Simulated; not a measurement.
Values are calculated unless marked as measured or tabulated.
Ac+, configuration [Rn] 7s2. Code: a radial shooting solver on a logarithmic mesh with Libxc functionals. Model: Dirac Kohn-Sham, LDA (Slater exchange, Perdew-Zunger correlation), spin-unpolarised, spherical densities, finite nucleus; Fermi nuclear charge, rms radius 5.6697 fm.

Unscreened Slater integrals over Kohn-Sham orbitals (cm^-1). Large and small components are both included.

F0(7s1/2,7s1/2): 50456
F0(7s1/2,6p3/2): 60842
G1(7s1/2,6p3/2): 7481.1
F0(7s1/2,6p1/2): 61848
G1(7s1/2,6p1/2): 4761.9
F0(7s1/2,6s1/2): 62697
G0(7s1/2,6s1/2): 2825.8
F0(6p3/2,6p3/2): 97443
F2(6p3/2,6p3/2): 53215
F0(6p3/2,6p1/2): 102950
G2(6p3/2,6p1/2): 53572
F0(6p3/2,6s1/2): 107560
G1(6p3/2,6s1/2): 64071
F0(6p1/2,6p1/2): 109970
F0(6p1/2,6s1/2): 116010
G1(6p1/2,6s1/2): 79282
F0(6s1/2,6s1/2): 123500

Run time: the run behind this took 0.18 s of wall time on one thread (processor not recorded).
